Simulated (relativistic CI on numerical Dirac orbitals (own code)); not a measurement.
## Line list: Electric-dipole lines, Bh XXXVI

These numbers are calculated, not measured: Dirac-Coulomb-Breit CI, KLI orbitals optimised for each configuration, a model potential for QED, unscaled Slater integrals (own radial code, finite nucleus).

Configuration list (outside the closed core [Kr] 4d10 4f14): 5s2 5p6 5d4, 5s2 5p6 5d3 5f, 5s2 5p5 5d5, 5s2 5p6 5d3 5g, 5s2 5p6 5d3 6s, 5s2 5p5 5d4 5f, 5s 5p6 5d5, 5s2 5p6 5d2 5f 6s, 5s2 5p6 5d3 6p, 5s2 5p5 5d4 5g, 5s 5p6 5d4 5f, 5s2 5p6 5d2 6s 6p, 5s2 5p6 5d2 5f 5g, 5s2 5p6 5d3 6d, 5s2 5p6 5d3 7s, 5s2 5p6 5d2 6s2, 5s2 5p6 5d 5f 6s2, 5s2 5p6 5d 5g 6s2, 5s2 5p5 5d2 5f 6s2, 5p6 5d6, 5p5 5d7, 5p5 5d6 5f. Double excitations out of closed p, d and f shells are left out; levels of such configurations are missing from the list, as are those of other unlisted configurations, and high levels can miss mixing partners. These lack a partner that the ground configuration has and come out too high: 5s2 5p5 5d4 5g.

```
λ vac (Å)                  Lower                       Upper   A (s⁻¹)  log gf  S velocity/length
   50.545   5s2 5p6 5d4 3F_4 [3]  5s2 5p6 5d3 5f 3G°_4 [230]  1.14e+12    0.59               0.82
   50.625  5s2 5p6 5d4 3G_4 [14]  5s2 5p6 5d3 5f 1H°_5 [349]  1.59e+12    0.83               0.87
   50.797   5s2 5p6 5d4 5D_1 [2]  5s2 5p6 5d3 5f 3S°_1 [203]  1.79e+12    0.32               0.82
   50.811   5s2 5p6 5d4 5D_2 [4]  5s2 5p6 5d3 5f 3F°_3 [227]  3.10e+12    0.92               0.83
   50.867   5s2 5p6 5d4 3F_4 [3]  5s2 5p6 5d3 5f 1H°_5 [223]  2.09e+12    0.95               0.86
   50.933   5s2 5p6 5d4 3F_3 [5]  5s2 5p6 5d3 5f 3G°_4 [230]  4.89e+12    1.23               0.84
   50.937   5s2 5p6 5d4 3F_4 [3]  5s2 5p6 5d3 5f 3G°_5 [220]  3.88e+12    1.22               0.86
   50.942   5s2 5p6 5d4 5D_1 [2]  5s2 5p6 5d3 5f 3P°_2 [198]  1.44e+12    0.45               0.83
   50.997   5s2 5p6 5d4 3F_3 [5]  5s2 5p6 5d3 5f 3F°_3 [227]  2.53e+12    0.84               0.82
   51.036   5s2 5p6 5d4 3P_0 [1]  5s2 5p6 5d3 5f 3D°_1 [110]  5.15e+12    0.78               0.82
   51.115  5s2 5p6 5d4 3H_5 [10]  5s2 5p6 5d3 5f 3I°_6 [326]  4.65e+12    1.37               0.87
   51.128   5s2 5p6 5d4 5D_1 [2]  5s2 5p6 5d3 5f 5D°_0 [195]  5.77e+12    0.35               0.82
   51.136  5s2 5p6 5d4 1I_6 [11]  5s2 5p6 5d3 5f 1K°_7 [333]  5.99e+12    1.55               0.89
   51.155   5s2 5p6 5d4 5D_2 [4]  5s2 5p6 5d3 5f 3F°_2 [219]  3.40e+12    0.82               0.81
   51.191  5s2 5p6 5d4 3F_3 [13]  5s2 5p6 5d3 5f 3F°_4 [339]  2.88e+12    1.01               0.85
   51.215   5s2 5p6 5d4 3H_4 [8]  5s2 5p6 5d3 5f 3G°_4 [312]  2.64e+12    0.97               0.82
   51.248   5s2 5p6 5d4 5D_3 [9]  5s2 5p6 5d3 5f 3D°_3 [314]  1.97e+12    0.73               0.81
   51.259   5s2 5p6 5d4 3H_4 [8]  5s2 5p6 5d3 5f 3G°_5 [311]  1.33e+12    0.76               0.86
   51.342   5s2 5p6 5d4 3F_3 [5]  5s2 5p6 5d3 5f 3F°_2 [219]  1.44e+12    0.46               0.80
   51.347  5s2 5p6 5d4 1I_6 [11]  5s2 5p6 5d3 5f 3I°_6 [326]  1.46e+12    0.87               0.82
   51.429  5s2 5p6 5d4 3F_2 [15]  5s2 5p6 5d3 5f 3D°_3 [338]  2.14e+12    0.77               0.83
   51.511   5s2 5p6 5d4 5D_1 [2]  5s2 5p6 5d3 5f 5P°_1 [192]  2.12e+12    0.40               0.81
   51.539   5s2 5p6 5d4 5D_2 [6]  5s2 5p6 5d3 5f 5P°_1 [301]  4.32e+12    0.71               0.82
   51.560  5s2 5p6 5d4 3G_4 [14]  5s2 5p6 5d3 5f 3H°_5 [332]  3.55e+12    1.19               0.84
   51.568   5s2 5p6 5d4 5D_2 [4]  5s2 5p6 5d3 5f 3D°_1 [211]  3.80e+12    0.66               0.82
   51.625  5s2 5p6 5d4 3H_5 [10]  5s2 5p6 5d3 5f 3G°_5 [311]  9.94e+11    0.64               0.80
   51.665   5s2 5p6 5d4 5D_2 [4]  5s2 5p6 5d3 5f 3G°_3 [209]  9.50e+11    0.43               0.83
   51.690   5s2 5p6 5d4 3F_4 [3]  5s2 5p6 5d3 5f 3F°_4 [202]  4.14e+12    1.17               0.80
   51.890  5s2 5p6 5d4 3F_4 [17]  5s2 5p6 5d3 5f 1H°_5 [349]  1.84e+12    0.91               0.85
   52.522  5s2 5p6 5d4 3H_6 [24]  5s2 5p6 5d3 5f 3I°_7 [379]  4.74e+12    1.47               0.90
   52.552  5s2 5p6 5d4 5D_4 [20]  5s2 5p6 5d3 5f 3G°_5 [375]  1.95e+12    0.95               0.87
   52.573  5s2 5p6 5d4 3F_4 [17]  5s2 5p6 5d3 5f 3G°_5 [340]  1.91e+12    0.94               0.85
   52.606  5s2 5p6 5d4 5D_4 [20]  5s2 5p6 5d3 5f 3G°_4 [374]  2.50e+12    0.97               0.82
   52.614  5s2 5p6 5d4 3F_2 [25]  5s2 5p6 5d3 5f 3G°_3 [384]  2.94e+12    0.93               0.84
   52.640  5s2 5p6 5d4 3G_5 [23]  5s2 5p6 5d3 5f 3H°_6 [378]  3.23e+12    1.24               0.88
   52.692  5s2 5p6 5d4 3H_6 [24]  5s2 5p6 5d3 5f 3H°_6 [378]  1.31e+12    0.85               0.81
   52.820  5s2 5p6 5d4 1G_4 [30]  5s2 5p6 5d3 5f 1H°_5 [398]  4.45e+12    1.31               0.85
   52.866  5s2 5p6 5d4 3F_3 [29]  5s2 5p6 5d3 5f 1G°_4 [395]  3.05e+12    1.06               0.84
   52.872  5s2 5p6 5d4 3D_3 [26]  5s2 5p6 5d3 5f 1G°_4 [382]  3.49e+12    1.12               0.84
   53.106  5s2 5p6 5d4 3G_5 [23]  5s2 5p6 5d3 5f 3G°_5 [375]  2.31e+12    1.03               0.81
   54.106   5s2 5p6 5d4 5D_3 [9]  5s2 5p6 5d3 5f 3G°_4 [269]  1.25e+12    0.69               0.85
   54.157  5s2 5p6 5d4 1I_6 [11]  5s2 5p6 5d3 5f 3H°_6 [280]  2.04e+12    1.07               0.80
   54.397  5s2 5p6 5d4 3G_4 [14]  5s2 5p6 5d3 5f 1G°_4 [285]  1.26e+12    0.70               0.81
   58.653  5s2 5p6 5d4 3H_6 [24]  5s2 5p6 5d3 5f 3H°_6 [322]  1.51e+12    1.01               0.81
   60.157  5s2 5p6 5d4 1I_6 [11]  5s2 5p6 5d3 5f 3G°_5 [186]  7.10e+11    0.63               0.86
```

Terms are leading LS components. Brackets give the number of a level in order of energy, since labels repeat. The list gives strong lines, with weight on those to low levels, among the lowest 400 of 10155 levels, so that lines to higher ones, which can be the strongest, are missing. Levels whose partners in the same complex of configurations lie outside the list can be far off, and so can their lines. Rates are taken at the computed energies, electric ones in the length gauge. A velocity-to-length ratio far from 1 marks an uncertain rate.

At this charge energies of transitions that change n are usually good to better than 1 %, and those within a shell (Δn = 0) to a few per cent. Terms inside the open d or f shell come out 10 to 20 % too wide with unscaled integrals.

LS names give the leading component of a level, which can be under half, so a name can repeat, a term be missing and a line seem to break the LS rules.

Timing: the calculation behind this took 17 s (wall time) on one thread of Arm Neoverse V1. The host was shared with other jobs.
